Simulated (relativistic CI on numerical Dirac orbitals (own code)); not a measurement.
**Crystal-field levels of Cf²⁺, 5f10**

Calculated by Dirac-Coulomb-Breit CI, KLI orbitals optimised for each configuration, QED by a radiative potential, valence Slater integrals scaled by 0.75, one configuration in a parametric crystal field (own radial code).

Field parameters in Wybourne normalisation. The field is a parameter set, without covalency.

S is read from ⟨S²⟩ = S(S + 1).

Levels (cm⁻¹, degeneracy): 0 (1), 0 (1), 17 (1), 43 (1), 48 (1), 58 (1), 65 (1), 101 (1), 212 (1), 233 (1), 236 (1), 241 (1).

Problem. Which field gives this pattern?
A. C2v, B20 = -950, B22 = 480, B40 = 1260, B42 = -90, B44 = -1120, B60 = 830, B62 = -420, B64 = 520, B66 = 240 cm⁻¹
B. C2v, B20 = -250, B22 = 180, B40 = 430, B42 = 710, B44 = -360, B60 = -540, B62 = 520, B64 = 670, B66 = 380 cm⁻¹
C. C2v, B20 = 790, B22 = -10, B40 = 740, B42 = -570, B44 = 600, B60 = 930, B62 = 340, B64 = 590, B66 = 670 cm⁻¹
D. C2v, B20 = 40, B22 = 440, B40 = -680, B42 = 430, B44 = -590, B60 = -760, B62 = 300, B64 = 840, B66 = 550 cm⁻¹

Solution. B. C2v, B20 = -250, B22 = 180, B40 = 430, B42 = 710, B44 = -360, B60 = -540, B62 = 520, B64 = 670, B66 = 380 cm⁻¹, ground level with S = 1.79.
